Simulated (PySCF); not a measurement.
One of the candidates below gave these computed data.

All candidates are C7H6N2.

| technique | computed result |
| --- | --- |
| Dipole | 3.50 D [CAM-B3LYP/def2-SVPD] |
| UV, first state | lowest singlet excitation: 3.94 eV (315 nm, f = 0.055) [TDDFT CAM-B3LYP/def2-SVPD] |
| Triplet | lowest triplet excitation (Tamm–Dancoff): 2.78 eV [TDA CAM-B3LYP/def2-SVPD] |
| UV, strongest line | among the 8 lowest singlet transitions: S6 at 6.31 eV (196 nm, f = 0.637) [TDDFT CAM-B3LYP/def2-SVPD] |
| Rotational structure | rotational constants A, B, C: 4.114, 1.708, 1.207 GHz [GFN2-xTB] |
| Polarisability | 92.7 au [CAM-B3LYP/def2-SVPD] |

Gas-phase values; electronic properties from PySCF, density fitting. Levels stand in brackets. Geometry: GFN2-xTB; no solvent, vibrations or thermal averaging.

Task: Which candidate is it?
A. `Cc1cccc(C#N)n1`
B. `CC#Cc1cncnc1`
C. `c1ccn2cncc2c1`

Result: C. It is `c1ccn2cncc2c1`. Numbering: `[cH:1]1[cH:2][cH:3][n:4]2[cH:5][n:6][cH:7][c:8]2[cH:9]1`. Its formula, C7H6N2, gives 6 degrees of unsaturation: 2 rings and 4 π bonds in the structure found (Kekulé form). The optimised geometry has point group Cs and is an asymmetric top.

The others, at the same levels:
- `CC#Cc1cncnc1` fails: its computed lowest singlet excitation is 4.51 eV (275 nm, f = 0.006) (against 3.94 eV), lowest triplet excitation (Tamm–Dancoff) is 3.69 eV (against 2.78 eV) and strongest line among the 8 lowest singlet transitions is S4 at 5.33 eV (233 nm, f = 0.403) (against S6 at 6.31 eV).
- `Cc1cccc(C#N)n1` fails: its computed lowest singlet excitation is 4.81 eV (258 nm, f = 0.001) (against 3.94 eV), lowest triplet excitation (Tamm–Dancoff) is 3.74 eV (against 2.78 eV) and strongest line among the 8 lowest singlet transitions is S6 at 6.91 eV (180 nm, f = 0.569) (against S6 at 6.31 eV).

Time and hardware: 3 timed runs behind this (TDDFT CAM-B3LYP/def2-SVPD; inputs of 15 atoms) took 52 to 88 s of wall time each, on one thread (processor not recorded).
